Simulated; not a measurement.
Cost and result up the ladder for Cu(SPMe3)Me (C4H12CuPS) (19 atoms). Charge 0, multiplicity 1. Geometry: r2SCAN-D4/def2-SVP.

```xyz
19

C     0.798   -1.417    0.236
C     2.114    0.141   -1.828
C     0.643    1.488    0.280
C    -2.993   -0.186    1.615
Cu   -2.175   -0.115   -0.107
P     0.596    0.045   -0.825
S    -1.015   -0.023   -2.018
H     1.761   -1.386    0.772
H     0.743   -2.319   -0.392
H    -0.043   -1.432    0.948
H     3.009    0.179   -1.187
H     2.164   -0.741   -2.484
H     2.069    1.042   -2.457
H    -0.194    1.392    0.990
H     0.492    2.397   -0.322
H     1.604    1.543    0.816
H    -2.771    0.695    2.248
H    -2.706   -1.080    2.203
H    -4.095   -0.224    1.511
```

The program on 4 threads of Arm Neoverse V1 on a shared host. Times are rough, and most runs start from the orbitals of an earlier one. PBE0-D4/def2-TZVP serves as the yardstick here, not as an exact answer. Differences are given only for rows in sets of like size (and for xTB, whose basis is part of the method), since another set adds its own error. Binding counts from free atoms at the same level (C triplet, Cu doublet, P quartet, S triplet, H doublet; other spins of the atoms weren't run), without zero-point energy or a counterpoise term.

Correlated methods freeze 23 core orbitals. No other spin state of charge 0 was run. Another isomer (singlet) lies 0.17 eV lower at PBE0-D4/def2-TZVP; other spin states weren't run for this one.

Correlated methods converge slowly with the basis.

```tsv
level	functions	wall time	binding energy per atom (eV)	difference from PBE0-D4/def2-TZVP (eV)
PBE-D4/def2-SVP	183	3.4 s	3.78	–
LDA (SPW92)/def2-TZVP	315	3.5 s	4.21	0.50
PBE0-D4/def2-SVP	183	4.8 s	3.72	–
BLYP-D4/def2-TZVP	315	7 s	3.68	-0.03
PBE-D4/def2-TZVP (with forces)	315	7.5 s	3.76	0.06
r2SCAN-D4/def2-TZVP	315	13 s	3.72	0.01
MP2/def2-TZVP	315	13 s	3.59	-0.12
PBE0-D4/def2-TZVP	315	13 s	3.71	0.00
```
